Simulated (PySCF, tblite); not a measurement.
Isomers of C4H9NOSi2, one GFN2-xTB conformer each. Single-point energies are computed at PBE0/pcSseg-1 (PySCF, gas phase, no added dispersion term), electronic only.

```tsv
SMILES	GFN2-xTB relative energy (kcal/mol)
C#C[Si@](N)(C=C)[SiH2]O	57.3
O=CN[Si@@H]1C=CC[SiH2]1	28.3
N#C[Si@H]1CC[SiH2]OC1	24.6
[H]/N=C\[C@@]1([SiH3])C=CO[SiH2]1	17.8
[SiH3]Nc1coc([SiH3])c1	0.5
N#CC[SiH2]C[SiH2]C=O	70.0
C=CC[Si@H](C#N)O[SiH3]	0.0
C=C[SiH2][C@@H](C#N)O[SiH3]	35.7
C=CCO[Si@@H]([SiH3])C#N	44.7
N#C[C@H]1CO[SiH2]C[SiH2]1	7.6
```

Conformers: `[CH:1]#[C:2][Si@:3]([NH2:4])([CH:5]=[CH2:6])[SiH2:7][OH:8]` with C2–Si3–N4–H 71° and -66°, C2–Si3–C5–C6 -98°, C2–Si3–Si7–O8 54°, Si3–Si7–O8–H -176°; `[O:1]=[CH:2][NH:3][Si@@H:4]1[CH:5]=[CH:6][CH2:7][SiH2:8]1` with O1–C2–N3–Si4 -1°, C2–N3–Si4–C5 171°, N3–Si4–C5–C6 -126°, C5–C6–C7–Si8 9°, C6–C7–Si8–Si4 -11°, N3–Si4–Si8–C7 117°; `[N:1]#[C:2][Si@H:3]1[CH2:4][CH2:5][SiH2:6][O:7][CH2:8]1` with C2–Si3–C4–C5 168°, Si3–C4–C5–Si6 -56°, C4–C5–Si6–O7 49°, C5–Si6–O7–C8 -47°; `[H]/[N:1]=[CH:2]\[C@@:3]1([SiH3:4])[CH:5]=[CH:6][O:7][SiH2:8]1` with N1–C2–C3–Si4 80°; `[SiH3:1][NH:2][c:3]1[cH:4][o:5][c:6]([SiH3:7])[cH:8]1` with Si1–N2–C3–C4 180°; `[N:1]#[C:2][CH2:3][SiH2:4][CH2:5][SiH2:6][CH:7]=[O:8]` with C2–C3–Si4–C5 54°, C3–Si4–C5–Si6 -162°, Si4–C5–Si6–C7 -24°, C5–Si6–C7–O8 13°; `[CH2:1]=[CH:2][CH2:3][Si@H:4]([C:5]#[N:6])[O:7][SiH3:8]` with C1–C2–C3–Si4 108°, C2–C3–Si4–C5 173°, C3–Si4–O7–Si8 59°; `[CH2:1]=[CH:2][SiH2:3][C@@H:4]([C:5]#[N:6])[O:7][SiH3:8]` with C1–C2–Si3–C4 -14°, C2–Si3–C4–C5 60°, Si3–C4–O7–Si8 172°; `[CH2:1]=[CH:2][CH2:3][O:4][Si@@H:5]([SiH3:6])[C:7]#[N:8]` with C1–C2–C3–O4 -132°, C2–C3–O4–Si5 176°, C3–O4–Si5–Si6 -174°; `[N:1]#[C:2][C@H:3]1[CH2:4][O:5][SiH2:6][CH2:7][SiH2:8]1` with C2–C3–C4–O5 -176°, C3–C4–O5–Si6 -63°, C4–O5–Si6–C7 47°, O5–Si6–C7–Si8 -36°.

Question: What does PBE0/pcSseg-1 give for the same structures?

Answer: 
```tsv
SMILES	PBE0/pcSseg-1 E (Eh)	PBE0/pcSseg-1 (kcal/mol)	GFN2-xTB (kcal/mol)	point group
C=CC[Si@H](C#N)O[SiH3]	-866.21418	0.0	0.0	C1
N#C[C@H]1CO[SiH2]C[SiH2]1	-866.19752	10.5	7.6	C1
N#C[Si@H]1CC[SiH2]OC1	-866.19648	11.1	24.6	C1
O=CN[Si@@H]1C=CC[SiH2]1	-866.19557	11.7	28.3	C1
C=CCO[Si@@H]([SiH3])C#N	-866.15033	40.1	44.7	C1
[SiH3]Nc1coc([SiH3])c1	-866.14912	40.8	0.5	–
[H]/N=C\[C@@]1([SiH3])C=CO[SiH2]1	-866.14864	41.1	17.8	C1
C#C[Si@](N)(C=C)[SiH2]O	-866.14630	42.6	57.3	C1
N#CC[SiH2]C[SiH2]C=O	-866.14346	44.4	70.0	C1
C=C[SiH2][C@@H](C#N)O[SiH3]	-866.12622	55.2	35.7	C1
```

Both levels put the same isomer lowest; measured from each level's own lowest isomer, the values differ by up to 40.3 kcal/mol ([SiH3]Nc1coc([SiH3])c1: 0.5 against 40.8). Neighbours under 2.5 kcal/mol apart (N#C[C@H]1CO[SiH2]C[SiH2]1 and N#C[Si@H]1CC[SiH2]OC1; N#C[Si@H]1CC[SiH2]OC1 and O=CN[Si@@H]1C=CC[SiH2]1; C=CCO[Si@@H]([SiH3])C#N and [SiH3]Nc1coc([SiH3])c1; [SiH3]Nc1coc([SiH3])c1 and [H]/N=C\[C@@]1([SiH3])C=CO[SiH2]1; others) can change places with a better method, another conformer or zero-point energy.

Question: Which frontier levels, dipoles and rotational constants go with these structures?

Answer: 
```tsv
SMILES	HOMO (eV, PBE0/pcSseg-1)	LUMO (eV)	dipole (D)	A, B, C (MHz)
C=CC[Si@H](C#N)O[SiH3]	-7.60	-0.81	3.57	1404, 1033, 642.6
N#C[C@H]1CO[SiH2]C[SiH2]1	-8.34	-0.02	4.11	2667, 1036, 787.6
N#C[Si@H]1CC[SiH2]OC1	-7.77	-0.52	3.23	2922, 899.1, 753.1
O=CN[Si@@H]1C=CC[SiH2]1	-7.40	-0.47	3.48	2702, 1039, 819.0
C=CCO[Si@@H]([SiH3])C#N	-8.00	-1.19	3.39	1750, 776.2, 594.5
[SiH3]Nc1coc([SiH3])c1	-5.84	-0.11	1.62	3521, 673.8, 572.9
[H]/N=C\[C@@]1([SiH3])C=CO[SiH2]1	-6.68	-0.45	1.87	1962, 1263, 1086
C#C[Si@](N)(C=C)[SiH2]O	-7.37	-0.61	0.88	1371, 1095, 973.0
N#CC[SiH2]C[SiH2]C=O	-7.54	-1.98	4.52	2591, 779.7, 646.6
C=C[SiH2][C@@H](C#N)O[SiH3]	-8.26	-0.72	3.01	2536, 801.4, 650.9
```

Question: What happens when harmonic zero-point energies from GFN2-xTB frequencies are added?

Answer: 
```
                           SMILES  ZPE (kcal/mol)  electronic (kcal/mol)  with ZPE (kcal/mol)
           C=CC[Si@H](C#N)O[SiH3]            71.7                    0.0                  0.0
        N#C[C@H]1CO[SiH2]C[SiH2]1            74.0                   10.5                 12.8
            N#C[Si@H]1CC[SiH2]OC1            75.3                   11.1                 14.7
          O=CN[Si@@H]1C=CC[SiH2]1            74.6                   11.7                 14.6
          C=CCO[Si@@H]([SiH3])C#N            71.5                   40.1                 39.9
           [SiH3]Nc1coc([SiH3])c1            70.2                   40.8                 39.4
[H]/N=C\[C@@]1([SiH3])C=CO[SiH2]1            71.9                   41.1                 41.3
          C#C[Si@](N)(C=C)[SiH2]O            72.8                   42.6                 43.7
             N#CC[SiH2]C[SiH2]C=O            71.2                   44.4                 43.9
      C=C[SiH2][C@@H](C#N)O[SiH3]            69.9                   55.2                 53.4
```

The zero-point energies span 5.4 kcal/mol. The lowest isomer stays, but the order above it changes.

Wall times with 17 atoms in the input: PBE0/pcSseg-1 NMR shielding in PySCF (10 runs), 36 s to 2.2 min each. They ran on one thread of various Arm Neoverse and Intel Xeon processors. Each time covers all that its run computed. The hosts were shared with other jobs, which can slow a run.
